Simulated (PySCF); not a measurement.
One of the candidates below gave these computed data.

All candidates are C7H14Ge.

| technique | computed result |
| --- | --- |
| Valence photoelectron | vertical ionisation energy: 8.50 eV [ΔSCF B3LYP/def2-SVPD] |
| 13C NMR | chemical shifts (computed TMS as zero) by class: 142.3 (1 C), 120.3 (1 C), 32.0 (1 C), 27.9 (1 C), 27.9 (2 C), 27.4 (1 C) ppm [GIAO PBE0/pcSseg-1] |
| UV, first state | lowest singlet excitation: 6.19 eV (200 nm, f = 0.348) [TDDFT B3LYP/def2-SVPD] |
| Triplet | lowest triplet excitation (Tamm–Dancoff): 4.19 eV [TDA B3LYP/def2-SVPD] |
| NMR, other nuclei | isotropic shieldings of nuclei other than C and H, by class: 1404 (1 Ge) ppm [GIAO PBE0/pcSseg-1] |
| Polarisability | 118.5 au [B3LYP/def2-SVPD] |
| Rotational structure | rotational constants A, B, C: 3.214, 0.784, 0.705 GHz [PBE0-D3(BJ)/def2-SVP] |
| Dipole | 0.47 D [B3LYP/def2-SVPD] |
| XPS | C1s 289.5 (×2), C1s 289.7, C1s 290.1, C1s 290.3, C1s 290.4, C1s 290.4 eV [ΔSCF SCAN, pcX-2 on the ionised atom, pcseg-1 elsewhere, spin-free X2C] |

The electronic properties come from PySCF, for the isolated species, density fitting. Levels stand in brackets. The structure is a single PBE0-D3(BJ)/def2-SVP conformer in the gas phase; no vibrational or solvent corrections. Relativistic effects, spin–orbit coupling among them, are left out (core-ionisation runs apart) although an element past zinc is present. Each NMR value is the plain mean over a class of atoms that symmetry, rotation or inversion makes alike.

Question: Which candidate is it?
A. `C=C[CH2][Ge@H]1[CH2][C@@H](C)[CH2]1`
B. `C=C(C)[C@H]1CC[CH2][GeH2]1`
C. `C1C[CH]([GeH]2[CH2]C[CH2]2)C1`
D. `C[CH](C)[GeH]1[CH2]C=C[CH2]1`

Answer: A. It is `C=C[CH2][Ge@H]1[CH2][C@@H](C)[CH2]1`. Numbering: `[CH2:1]=[CH:2][CH2:3][Ge@H:4]1[CH2:5][C@@H:6]([CH3:7])[CH2:8]1`. 7 carbons fall into 6 classes; from least to most shielded: alkene CH carbon [C2] (142.3 ppm), terminal =CH2 carbon [C1] (120.3 ppm), four-membered-ring carbon [C6] (32.0 ppm), methyl carbon [C7] (27.9 ppm), ring sp3 carbon bound to germanium [C5/C8] (27.9 ppm, 2 C), chain sp3 carbon bound to germanium [C3] (27.4 ppm). The other shieldings belong to: 1404 ppm, germanium bonded to 3 C and H [Ge4]. The core levels belong to: C1s 289.5 eV, sp3 carbon bound to germanium [C5/C8]; C1s 289.7 eV, terminal =CH2 carbon [C1]; C1s 290.1 eV, sp3 carbon bound to germanium [C3]; C1s 290.3 eV, methyl carbon [C7]; C1s 290.4 eV, alkene CH carbon [C2]; C1s 290.4 eV, four-membered-ring carbon [C6]. One atom of each topological class was ionised and stands for its class. No core level of Ge was computed. The hole state at 290.4 eV has ⟨S²⟩ = 0.85 against 0.75, so that value is less sure. The first electron is taken from the HOMO, whose largest Löwdin shares are 0.28 on the terminal =CH2 carbon, 0.22 on the alkene CH carbon, 0.14 on an sp3 carbon bound to germanium and 0.09 on the germanium bonded to 3 C and H. The optimised geometry has point group C1 and is an asymmetric top. NMR values of atoms bound to Ge lack the spin–orbit term that these neighbours bring.

The others, at the same levels:
- `C[CH](C)[GeH]1[CH2]C=C[CH2]1` fails: it has 4 carbon classes against 6; its computed 13C shifts are 141.3 (2 C), 19.2 (2 C), 16.9 (1 C), 15.1 (2 C) ppm, rotational constant A is 2.429 GHz (against 3.214 GHz) and smallest rotational constant is 1.045 GHz (against 0.705 GHz).
- `C=C(C)[C@H]1CC[CH2][GeH2]1` fails: it has 7 carbon classes against 6; its computed 13C shifts are 154.7 (1 C), 115.9 (1 C), 41.1 (1 C), 35.9 (1 C), 31.0 (1 C), 21.7 (1 C), 12.6 (1 C) ppm, lowest singlet excitation is 5.78 eV (215 nm, f = 0.011) (against 6.19 eV) and vertical ionisation energy is 8.27 eV (against 8.50 eV).
- `C1C[CH]([GeH]2[CH2]C[CH2]2)C1` fails: it has 5 carbon classes against 6; its computed 13C shifts are 28.0 (1 C), 26.3 (2 C), 23.7 (1 C), 23.4 (1 C), 18.7 (2 C) ppm, core binding energies are C1s 289.6 (×2), C1s 289.8, C1s 290.3 (×2), C1s 290.3, C1s 290.3 eV and lowest singlet excitation is 6.42 eV (193 nm, f = 0.005) (against 6.19 eV).

Each candidate is one conformer, not necessarily the lowest. The conformers computed, where there is a choice (atom-mapped SMILES and torsion angles):
- `[CH2:1]=[CH:2][CH2:3][Ge@H:4]1[CH2:5][C@@H:6]([CH3:7])[CH2:8]1`: C1–C2–C3–Ge4 102°, C2–C3–Ge4–C5 -167°
- `[CH2:1]1[CH2:2][CH:3]([GeH:4]2[CH2:5][CH2:6][CH2:7]2)[CH2:8]1`: C2–C3–Ge4–C5 -47°

The conformers of `C[CH](C)[GeH]1[CH2]C=C[CH2]1` and `C=C(C)[C@H]1CC[CH2][GeH2]1` aren't listed.

Run times: 11 timed runs behind this (inputs of 22 atoms) took 83 s to 17 min of wall time each (median 3.7 min), on one thread of Arm Neoverse N1 (where recorded). Of these: PBE0/pcSseg-1 NMR shielding (4 runs), 83 s to 2 min each; PBE0-D3(BJ)/def2-SVP geometry optimisation (2 runs), 3.7 to 8.7 min each; TDDFT B3LYP/def2-SVPD (3 runs), 6.7 to 17 min each. This isn't a like-for-like benchmark. Some hosts were shared with other jobs.
